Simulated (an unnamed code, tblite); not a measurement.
Cost and result up the ladder for BH2(NCS) (CH2BNS) (6 atoms). The state is a singlet with charge 0. Geometry: B3LYP-D4/def2-TZVP.

```xyz
6

B     0.7301    0.9098    0.0394
H     1.3843    1.0793    1.0192
H     0.7949    1.6368   -0.9007
N    -0.1461   -0.1824   -0.0087
C    -0.8910   -1.1107   -0.0484
S    -1.8721   -2.3329   -0.1008
```

The unnamed code on 4 threads of Arm Neoverse V2 on a shared host; xTB runs through tblite. Times are rough, summed over both states, and most runs start from the orbitals of an earlier one. PBE0-D4/def2-TZVP serves as the yardstick here, not as an exact answer. The other state is a doublet.

The xTB rows come from tblite. Correlated methods freeze 8 core orbitals.

Run but left out: MP2/def2-TZVPP (charge +1 doublet: ⟨S²⟩ 0.93, where a pure state has 0.75).

Correlated methods converge slowly with the basis.

Raw xTB energies of ions are shifted by several eV.

| level | functions | wall time | vertical IE (eV) | difference from PBE0-D4/def2-TZVP (eV) | remarks |
| --- | --- | --- | --- | --- | --- |
| GFN2-xTB | 23 | – | 13.79 | 4.20 | – |
| GFN1-xTB | 25 | – | 14.79 | 5.19 | – |
| PBE-D4/def2-TZVP (with forces) | 142 | 2.3 s | 9.45 | -0.15 | – |
| PBE0-D4/def2-TZVP | 142 | 2.8 s | 9.60 | 0.00 | – |
| r2SCAN-D4/def2-TZVP | 142 | 4.9 s | 9.50 | -0.10 | – |
| CCSD(T)/def2-TZVPP | 163 | 60 s | 9.65 | 0.06 | spin-contaminated (⟨S²⟩ 0.93) (+1 doublet) |
